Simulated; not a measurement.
A set of 12 reactions (ligand exchange), with CCSD(T)/CBS values in kJ/mol:

| reaction | ΔE |
| --- | --- |
| `C[SiH](F)CO` + `N[SiH](Cl)Cl` → `C[SiH](F)N[SiH](Cl)Cl` + CH₃OH | -93.5 |
| `N[SiH](N)F` + H₂S → `N[SiH](F)S` + NH₃ | 5.8 |
| `C[O][AlH][SiH2][SiH3]` + `OBF` → `FBO[SiH2][SiH3]` + `C[O][AlH2]` | -61.2 |
| `BN=CSC` + `[SiH3]N[SiH2]Cl` → `BN([SiH3])[SiH2]Cl` + `CSC=N` | -5.2 |
| `C[O][Ga]([SH])[O]C` + H–F → `C[O][Ga]([F])[SH]` + CH₃OH | -25.6 |
| `CBBF` + NH₃ → `NBBF` + CH₄ | -139.7 |
| `FC[SiH](F)S` + CH₃SH → `CS[SiH](F)S` + `CF` | -83.0 |
| `CBBF` + H–F → `FBBF` + CH₄ | -127.9 |
| `CO[SiH](N)O[SiH3]` + HCl → `N[SiH](Cl)O[SiH3]` + CH₃OH | 6.4 |
| `CO[SiH](Cl)OC` + HI → `CO[SiH](I)OC` + HCl | 7.8 |
| `O[SiH](Cl)O[SiH2]Cl` + HCl → `Cl[SiH2]O[SiH](Cl)Cl` + H₂O | 14.1 |
| `[F][Al]([F])[Br]` + H₂S → `[F][Al]([SH])[Br]` + H–F | 61.1 |

Isolated molecules relaxed with PBE0-D4/def2-TZVP; ΔE leaves out vibrations. CCSD(T)/CBS adds triple-zeta CCSD(T) − MP2 to the extrapolated MP2 energy (def2 sets, frozen cores). This one scheme is used for every species. DFT in def2-TZVPP. B3LYP here is the variant with VWN-RPA as its local correlation; programs differ in this. def2 core potentials past Kr. For Br, Ga, I outer-core shells are correlated without core-valence functions, which leaves a few kJ/mol of doubt a bond. Scalar relativity is left out up to krypton. One conformer a species, not always the lowest.

Task: Give the mean, mean absolute and largest difference (level minus CCSD(T)/CBS, kJ/mol) for: r2SCAN-D4, PBE0-D4, ωB97X-V, ωB97M-V, B2PLYP, r2SCAN, PBE0, B3LYP, HF/def2-TZVPP, MP2/def2-TZVPP, SCS-MP2/def2-TZVPP, HF/def2-QZVPP, MP2/def2-QZVPP, HF/CBS(def2). (Best estimate.)

Result: The calculation gave: 
```json
{"level": "r2SCAN-D4", "mean": "1.4", "mean absolute": "4.8", "largest": "15.9"}
{"level": "PBE0-D4", "mean": "0.8", "mean absolute": "6.1", "largest": "18.3"}
{"level": "ωB97X-V", "mean": "0.5", "mean absolute": "3.9", "largest": "-10.8"}
{"level": "ωB97M-V", "mean": "0.1", "mean absolute": "3.9", "largest": "-9.9"}
{"level": "B2PLYP", "mean": "0.7", "mean absolute": "6.1", "largest": "-11.3"}
{"level": "r2SCAN", "mean": "1.5", "mean absolute": "5.5", "largest": "16.5"}
{"level": "PBE0", "mean": "1.5", "mean absolute": "7.1", "largest": "17.1"}
{"level": "B3LYP", "mean": "2.2", "mean absolute": "8.8", "largest": "19.0"}
{"level": "HF/def2-TZVPP", "mean": "-1.5", "mean absolute": "11.8", "largest": "-28.7"}
{"level": "MP2/def2-TZVPP", "mean": "-1.4", "mean absolute": "2.0", "largest": "-4.8"}
{"level": "SCS-MP2/def2-TZVPP", "mean": "-1.0", "mean absolute": "4.4", "largest": "-11.2"}
{"level": "HF/def2-QZVPP", "mean": "-1.4", "mean absolute": "12.7", "largest": "-31.2"}
{"level": "MP2/def2-QZVPP", "mean": "-2.1", "mean absolute": "2.5", "largest": "-6.7"}
{"level": "HF/CBS(def2)", "mean": "-1.4", "mean absolute": "12.9", "largest": "-31.6"}
```

The largest T1 diagnostic in the set is 0.015, for `BN=CSC` (customary mark 0.02).

CCSD(T)/CBS is a level of theory with its own doubt, and the functionals carry their triple-zeta basis error, so these figures describe this set and don't rank the functionals.

Wall-clock times of runs on species here (2 to 15 atoms): PBE0-D4/def2-TZVPP single point (38 runs), 0.15 to 30 s each on 2 to 4 threads, plus one NVIDIA H100 GPU for 8 of the runs; B97M-V/def2-TZVPP single point (27 runs), 0.45 to 29 s each on 2 to 4 threads, plus one NVIDIA H100 GPU for one of the runs; wB97M-V/def2-TZVPP single point (38 runs), 0.55 to 44 s each on 2 to 4 threads, plus one NVIDIA H100 GPU for 8 of the runs; CCSD(T)/def2-QZVPP single point (12 runs), 0.75 s to 2.1 min each on 2 to 4 threads, plus one NVIDIA H100 GPU for one of the runs; MP2/def2-QZVPP single point (26 runs), 3.2 to 33 s each on 2 to 4 threads, plus one NVIDIA H100 GPU for 9 of the runs; PBE0-D4/def2-TZVP vibrational analysis (26 runs), 0.8 s to 2.8 min each on 2 to 4 threads, plus one NVIDIA H100 GPU for 2 of the runs. They ran on various AMD EPYC, Arm Neoverse and Intel Xeon processors (where recorded). Some hosts and some GPUs were shared with other jobs. The program was a development build.
